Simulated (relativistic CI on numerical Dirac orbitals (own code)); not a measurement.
## Level scheme of Pa LXVIII

Computed by Dirac-Coulomb-Breit CI, orbitals from a KLI potential per configuration, a model potential for QED, unscaled Slater integrals (own radial code, finite nucleus).

Configuration list (outside the closed core [Ne]): 3s²3p⁶3d⁶, 3s²3p⁵3d⁷, 3s²3p⁴3d⁸, 3s3p⁶3d⁷, 3p⁶3d⁸, 3s3p⁵3d⁸, 3s²3p⁶3d⁵4s, 3s²3p⁶3d⁵4p, 3s²3p⁴3d⁷4s, 3s²3p⁶3d⁵4d, 3s²3p⁴3d⁷4p, 3s²3p⁵3d⁶4s, 3s²3p⁶3d⁵4f, 3s²3p⁴3d⁷4d, 3s²3p⁵3d⁶4p, 3s3p⁵3d⁷4s, 3s²3p⁶3d⁴4s², 3s²3p⁵3d⁶4d, 3s3p⁶3d⁶4s, 3p⁶3d⁷4s, 3s²3p⁶3d⁵5s, 3s²3p⁵3d⁵4s², 3p⁶3d⁷4d, 3s3p⁶3d⁵4s². Levels of other configurations are missing.

The lowest level is 3s²3p⁶3d⁶ ³F4, with 43 % of that term; Hund's rules for 3s²3p⁶3d⁶ give ⁵D with J = 4, of which the calculation keeps J, while another term leads.

| No. | Configuration | Term | J | E (eV) | % | Next component (%) | Landé g | Lifetime (s) |
| --- | --- | --- | --- | --- | --- | --- | --- | --- |
| 1 | 3s²3p⁶3d⁶ | ³F | 4 | 0.000 | 43 | 24 ⁵D | 1.205 |  |
| 2 | 3s²3p⁶3d⁶ | ³P | 2 | 11.174 | 36 | 23 ³D | 1.220 | 1.72e+01 |
| 3 | 3s²3p⁶3d⁶ | ³P | 0 | 37.801 | 58 | 32 ¹S |  | 5.87e-02 |
| 4 | 3s²3p⁶3d⁶ | ⁵D | 3 | 178.707 | 54 | 30 ³F | 1.297 | 1.36e-08 |
| 5 | 3s²3p⁶3d⁶ | ⁵D | 4 | 178.875 | 47 | 23 ³H | 1.176 | 1.59e-08 |
| 6 | 3s²3p⁶3d⁶ | ⁵D | 1 | 185.541 | 41 | 32 ³P | 1.210 | 1.18e-08 |
| 7 | 3s²3p⁶3d⁶ | ³H | 6 | 188.189 | 63 | 37 ¹I | 1.087 | 4.08e-04 |
| 8 | 3s²3p⁶3d⁶ | ³G | 5 | 188.768 | 63 | 37 ³H | 1.119 | 7.45e-08 |
| 9 | 3s²3p⁶3d⁶ | ³F | 2 | 199.084 | 46 | 27 ³P | 0.998 | 2.54e-08 |
| 10 | 3s²3p⁶3d⁶ | ³D | 3 | 201.076 | 35 | 24 ³G | 1.064 | 4.55e-08 |
| 11 | 3s²3p⁶3d⁶ | ³P | 0 | 212.285 | 55 | 39 ¹S |  | 4.81e-06 |
| 12 | 3s²3p⁶3d⁶ | ¹G | 4 | 219.961 | 49 | 25 ³F | 1.044 | 1.63e-06 |
| 13 | 3s²3p⁶3d⁶ | ³P | 1 | 222.109 | 74 | 22 ³D | 1.267 | 3.23e-08 |
| 14 | 3s²3p⁶3d⁶ | ¹D | 2 | 222.713 | 29 | 25 ³P | 1.107 | 2.11e-07 |
| 15 | 3s²3p⁶3d⁶ | ³F | 3 | 222.734 | 58 | 36 ¹F | 1.048 | 6.72e-08 |
| 16 | 3s²3p⁶3d⁶ | ⁵D | 2 | 363.602 | 66 | 21 ³P | 1.407 | 6.91e-09 |
| 17 | 3s²3p⁶3d⁶ | ⁵D | 0 | 366.976 | 67 | 31 ¹S |  | 6.16e-09 |
| 18 | 3s²3p⁶3d⁶ | ³H | 4 | 370.084 | 42 | 33 ³F | 1.097 | 9.05e-09 |
| 19 | 3s²3p⁶3d⁶ | ⁵D | 3 | 374.379 | 37 | 17 ³G | 1.195 | 9.42e-09 |
| 20 | 3s²3p⁶3d⁶ | ³H | 5 | 375.488 | 63 | 37 ³G | 1.077 | 1.50e-08 |
| 21 | 3s²3p⁶3d⁶ | ¹I | 6 | 378.853 | 63 | 37 ³H | 1.042 | 2.71e-08 |
| 22 | 3s²3p⁶3d⁶ | ³F | 3 | 385.704 | 42 | 36 ³G | 0.979 | 1.35e-08 |
| 23 | 3s²3p⁶3d⁶ | ³D | 1 | 387.585 | 51 | 38 ³P | 0.968 | 1.11e-08 |
| 24 | 3s²3p⁶3d⁶ | ¹G | 4 | 389.408 | 48 | 39 ³G | 1.029 | 1.95e-08 |
| 25 | 3s²3p⁶3d⁶ | ³F | 2 | 392.138 | 35 | 31 ³P | 1.041 | 1.68e-08 |
| 26 | 3s²3p⁶3d⁶ | ³F | 2 | 408.232 | 63 | 22 ³P | 0.893 | 1.08e-08 |
| 27 | 3s²3p⁶3d⁶ | ³F | 4 | 414.841 | 62 | 33 ¹G | 1.146 | 1.79e-08 |
| 28 | 3s²3p⁶3d⁶ | ¹D | 2 | 437.191 | 72 | 13 ³P | 1.030 | 2.11e-08 |
| 29 | 3s²3p⁶3d⁶ | ¹S | 0 | 462.022 | 77 | 22 ³P |  | 1.66e-08 |
| 30 | 3s²3p⁶3d⁶ | ³P | 1 | 556.946 | 56 | 44 ⁵D | 1.483 | 4.64e-09 |
| 31 | 3s²3p⁶3d⁶ | ¹G | 4 | 571.760 | 33 | 24 ³F | 1.023 | 7.04e-09 |
| 32 | 3s²3p⁶3d⁶ | ³P | 2 | 580.240 | 26 | 25 ¹D | 1.155 | 7.19e-09 |
| 33 | 3s²3p⁶3d⁶ | ³F | 3 | 583.485 | 35 | 23 ¹F | 1.056 | 7.42e-09 |
| 34 | 3s²3p⁵3d⁷ | ⁵G° | 6 | 606.051 | 58 | 37 ³H° | 1.236 | 1.92e-11 |
| 35 | 3s²3p⁵3d⁷ | ³G° | 5 | 619.874 | 46 | 35 ⁵F° | 1.211 | 1.43e-12 |
| 36 | 3s²3p⁵3d⁷ | ³P° | 0 | 621.126 | 60 | 34 ¹S° |  | 1.84e-11 |
| 37 | 3s²3p⁵3d⁷ | ³D° | 3 | 622.637 | 51 | 18 ³F° | 1.226 | 3.03e-12 |
| 38 | 3s²3p⁵3d⁷ | ³P° | 2 | 641.182 | 34 | 28 ¹D° | 1.243 | 3.57e-12 |
| 39 | 3s²3p⁵3d⁷ | ³F° | 4 | 641.789 | 55 | 22 ⁵D° | 1.247 | 1.31e-11 |
| 40 | 3s²3p⁵3d⁷ | ³P° | 2 | 657.999 | 35 | 22 ³D° | 1.209 | 4.79e-13 |
| 41 | 3s²3p⁵3d⁷ | ³F° | 4 | 665.821 | 42 | 21 ⁵D° | 1.196 | 2.70e-13 |
| 42 | 3s²3p⁵3d⁷ | ³D° | 3 | 667.277 | 50 | 15 ¹F° | 1.203 | 7.90e-13 |
| 43 | 3s²3p⁵3d⁷ | ³D° | 3 | 682.595 | 40 | 17 ¹F° | 1.248 | 2.01e-13 |
| 44 | 3s²3p⁵3d⁷ | ¹P° | 1 | 684.110 | 29 | 25 ³D° | 1.197 | 4.49e-13 |
| 45 | 3s²3p⁵3d⁷ | ³P° | 1 | 700.617 | 34 | 27 ¹P° | 1.157 | 2.00e-13 |

Energies count from the lowest computed level; ° marks odd parity; lifetimes are radiative, by E1, M1, E2, M2 decay to levels of this space only.

The mean weight of the leading LS term, summed over parents, in these 45 levels is 49 %, and that of the leading jj configuration (from the same eigenvectors) 99 %, so jj coupling describes them better and the LS labels are nominal.

At this charge energies of transitions that change n are usually good to better than 1 %, and those within a shell (Δn = 0) to a few per cent.

LS names give the leading component of a level, which can be under half, so a name can repeat, a term be missing and a line seem to break the LS rules.

The calculation behind this took 15 s on one thread (processor not recorded).
